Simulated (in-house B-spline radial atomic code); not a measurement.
Orbital energies and mean radii along the 44-electron series, configuration 1s2 2s2 2p6 3s2 3p6 3d10 4s2 4p6 4d3/2(4) 4d5/2(4). The effective charge is n√(-2ε), a non-relativistic measure. Computed with a radial B-spline atomic code at the basis-set limit: Dirac-Hartree-Fock, jj configuration that fills j = l - 1/2 first, finite nuclei.

| ion | Z | energy of 4p3/2 (Eh) | mean radius of 4p3/2 (bohr) | energy of 4d5/2 (Eh) | mean radius of 4d5/2 (bohr) | effective charge of 4p3/2 |
| --- | --- | --- | --- | --- | --- | --- |
| Ra44+ | 88 | -96.419 | 0.34328 | -86.098 | 0.33979 | 55.547 |
| Ac45+ | 89 | -100.09 | 0.33779 | -89.497 | 0.33415 | 56.593 |
| Th46+ | 90 | ? | ? | ? | ? | ? |
| Pa47+ | 91 | ? | ? | ? | ? | ? |
| U48+ | 92 | -111.51 | 0.32227 | -100.08 | 0.31829 | 59.736 |
| Np49+ | 93 | ? | ? | ? | ? | ? |
| Pu50+ | 94 | -119.47 | 0.31264 | -107.45 | 0.30853 | 61.832 |
| Am51+ | 95 | -123.56 | 0.30803 | -111.23 | 0.30386 | 62.88 |
| Cm52+ | 96 | -127.72 | 0.30355 | -115.08 | 0.29934 | 63.929 |
| Bk53+ | 97 | -131.94 | 0.29918 | -118.99 | 0.29494 | 64.979 |

(1) Fill in the row of Th46+.

(2) Fill in the row of Pa47+.

(3) Fill in the row of Np49+.

(4) How does the screening of 4p3/2 change?

## Answers

(1) energy of 4p3/2 (Eh): -103.83; mean radius of 4p3/2 (bohr): 0.33246; energy of 4d5/2 (Eh): -92.961; mean radius of 4d5/2 (bohr): 0.32869; effective charge of 4p3/2: 57.641.

(2) energy of 4p3/2 (Eh): -107.63; mean radius of 4p3/2 (bohr): 0.32729; energy of 4d5/2 (Eh): -96.488; mean radius of 4d5/2 (bohr): 0.32341; effective charge of 4p3/2: 58.688.

(3) energy of 4p3/2 (Eh): -115.46; mean radius of 4p3/2 (bohr): 0.31739; energy of 4d5/2 (Eh): -103.73; mean radius of 4d5/2 (bohr): 0.31333; effective charge of 4p3/2: 60.783.

(4) Z less the effective charge goes from 32.45 at Z = 88 to 32.02 at Z = 97; as the effective charge is taken from the energy by the non-relativistic formula, relativistic binding enters this too.

Run times: 10 timed runs behind this took 0.41 to 0.58 s of wall time each (median 0.56 s), on one thread (processor not recorded).
